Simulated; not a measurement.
# Molecular dynamics of BF2H5SSi

The input (input.yaml):

```yaml
crystal:
  periodic: [false, false, false]
  atoms:
    - { symbol: B, position_ang: [-0.844361, -0.205356, -0.429926] }
    - { symbol: Si, position_ang: [1.288956, -0.475858, -0.058267] }
    - { symbol: F, position_ang: [-1.406258, -1.427066, -0.385795] }
    - { symbol: F, position_ang: [-0.941384, 0.546344, -1.542968] }
    - { symbol: H, position_ang: [-0.270193, 0.321556, 0.7729] }
    - { symbol: S, position_ang: [-1.712513, 0.896551, 1.181936] }
    - { symbol: H, position_ang: [2.070695, 0.787928, -0.132655] }
    - { symbol: H, position_ang: [1.572884, -1.323709, -1.247759] }
    - { symbol: H, position_ang: [1.632924, -1.213205, 1.18684] }
    - { symbol: H, position_ang: [-1.390653, 2.092815, 0.655589] }
basis:
  gaussian: { orbitals: "6-31G*" }
hamiltonian:
  xc: pbe0
  dispersion: d4
md:
  timestep: 0.5
  n_steps: 200
  ensemble: nve
  temperature: 100.0
  initial_velocities: maxwell_boltzmann
  seed: 7399
```

Run as:

```bash
$ dft run input.yaml --threads 2 --pin off --max-ram 3072MiB --backend cpu --events-out ev --progress --plain --runs-dir out
```

It starts at the highest image of a converged band, a first-order saddle point between two minima.

Output, in part (step lines, the closing report, with atoms numbered from 0):

```
md step     0: t =     0.00 fs  T =   100.0 K  F+E_penalty+E_count = -24891.53460138 eV  E_kin = 0.103408 eV  conserved = -24891.43119338 eV  (26 SCF iters)
md step     1: t =     0.50 fs  T =    99.4 K  F+E_penalty+E_count = -24891.53394399 eV  E_kin = 0.102757 eV  conserved = -24891.43118677 eV  (24 SCF iters)
md step     2: t =     1.00 fs  T =    97.1 K  F+E_penalty+E_count = -24891.53160790 eV  E_kin = 0.100439 eV  conserved = -24891.43116895 eV  (23 SCF iters)
md step     3: t =     1.50 fs  T =    93.5 K  F+E_penalty+E_count = -24891.52786983 eV  E_kin = 0.096727 eV  conserved = -24891.43114315 eV  (23 SCF iters)
md step     4: t =     2.00 fs  T =    89.0 K  F+E_penalty+E_count = -24891.52313447 eV  E_kin = 0.092021 eV  conserved = -24891.43111351 eV  (23 SCF iters)
md step     5: t =     2.50 fs  T =    83.9 K  F+E_penalty+E_count = -24891.51786744 eV  E_kin = 0.086783 eV  conserved = -24891.43108472 eV  (23 SCF iters)
md step     6: t =     3.00 fs  T =    78.8 K  F+E_penalty+E_count = -24891.51252331 eV  E_kin = 0.081463 eV  conserved = -24891.43106062 eV  (23 SCF iters)
md step     7: t =     3.50 fs  T =    73.9 K  F+E_penalty+E_count = -24891.50748387 eV  E_kin = 0.076440 eV  conserved = -24891.43104385 eV  (24 SCF iters)
[... lines left out ...]
Total energy: -24893.38831778 eV, -914.8151473337 hartree
Atom 0 at    -1.859372     0.055950    -0.366747 Å, force     1.788089    -0.435900    -1.317458 eV/Å
Atom 1 at     2.702933    -0.743497    -0.054542 Å, force    -0.450147    -0.538604     0.336995 eV/Å
Atom 2 at    -1.811889    -1.257618    -0.276954 Å, force    -0.312702    -0.268858    -0.252724 eV/Å
Atom 3 at    -1.295461     0.629671    -1.443284 Å, force    -0.734638    -0.279970     0.475235 eV/Å
Atom 4 at     3.245293     0.149906     1.012538 Å, force    -0.004132    -0.111911    -0.088299 eV/Å
Atom 5 at    -2.315205     0.944211     1.063867 Å, force    -0.743036     0.710286     1.146089 eV/Å
Atom 6 at     3.689825    -0.995168    -1.111927 Å, force     0.298321     0.190547    -0.312953 eV/Å
Atom 7 at     1.455788    -0.147189    -0.618768 Å, force     0.108247     0.002297     0.007059 eV/Å
Atom 8 at     2.387064    -2.123378     0.479363 Å, force     0.002176     0.469250     0.053141 eV/Å
Atom 9 at    -2.185844     2.155818     0.517429 Å, force     0.047822     0.262863    -0.047085 eV/Å
Dipole moment:    -0.066791     0.290577    -0.009705 e Å
```

The steps, from the saved trajectory:

```
time (fs)  T (K)  potential energy less start (eV)  conserved less start (meV/atom)
      0.0    100                             0.000                             0.00
      3.0     79                             0.022                             0.01
      6.0     59                             0.043                             0.01
      9.0     53                             0.048                             0.01
     12.0     62                             0.039                             0.01
     15.0     83                             0.018                             0.02
     18.0    136                            -0.037                             0.03
     21.0    295                            -0.201                             0.02
     24.0    498                            -0.412                            -0.04
     27.0    655                            -0.574                             0.02
     30.0    867                            -0.794                            -0.06
     33.0    930                            -0.859                             0.00
     36.0   1017                            -0.949                            -0.02
     39.0   1098                            -1.031                             0.02
     42.0   1264                            -1.204                            -0.04
     45.0   1302                            -1.243                            -0.02
     48.0   1276                            -1.217                            -0.02
     51.0   1223                            -1.161                             0.01
     54.0   1279                            -1.219                             0.01
     57.0   1460                            -1.406                             0.00
     60.0   1682                            -1.636                            -0.01
     63.0   1863                            -1.824                            -0.04
     66.0   1922                            -1.884                            -0.02
     69.0   1901                            -1.862                            -0.03
     72.0   1766                            -1.723                            -0.01
     75.0   1602                            -1.553                             0.01
     78.0   1530                            -1.478                             0.00
     81.0   1514                            -1.462                             0.01
     84.0   1566                            -1.516                            -0.01
     87.0   1607                            -1.558                             0.00
     90.0   1649                            -1.602                             0.00
     93.0   1730                            -1.685                            -0.01
     96.0   1800                            -1.758                             0.00
     99.0   1885                            -1.846                            -0.04
```

All steps were run. The conserved energy stayed within 0.074 meV per atom of its start (net change -0.042 meV per atom), so the integration is sound. The kinetic energy rose, since the run started high on the potential surface and went downhill. It ends in pieces (BF2HS + H4Si), so much of that is their flight and rotation, not heat. A run of 0.1 ps of so small a system gives no equilibrium averages. The orbitals stay closed-shell, which can raise the energy where a bond breaks towards radicals; this wasn't checked here.

Between its relaxed ends the band would form B1–S6, Si2–H5 and break B1–Si2, H5–S6. These pairs go: B1–S6 2.14 → 1.74 Å, Si2–H5 1.94 → 1.49 Å, B1–Si2 2.18 → 4.64 Å, H5–S6 1.61 → 5.62 Å. In the last frame they stand as after the step (other bonds may differ from the relaxed reactants and products). Also parted: B1–H5 1.43 → 5.29 Å. It ends as BF2HS + H4Si. Pairs count as bonded within 1.25 times the sum of covalent radii (0.12 Å more for H–H).

Last frame:

```xyz
10
Properties=species:S:1:pos:R:3
B -1.859 0.056 -0.367
Si 2.703 -0.744 -0.054
F -1.812 -1.258 -0.277
F -1.296 0.630 -1.443
H 3.245 0.150 1.012
S -2.315 0.944 1.064
H 3.690 -0.995 -1.112
H 1.456 -0.147 -0.619
H 2.387 -2.123 0.479
H -2.186 2.156 0.517
```

The run took 6 min on 2 threads of Intel(R) Xeon(R) Platinum 8488C (Sapphire Rapids) (shared host), peak memory 0.21 GiB.
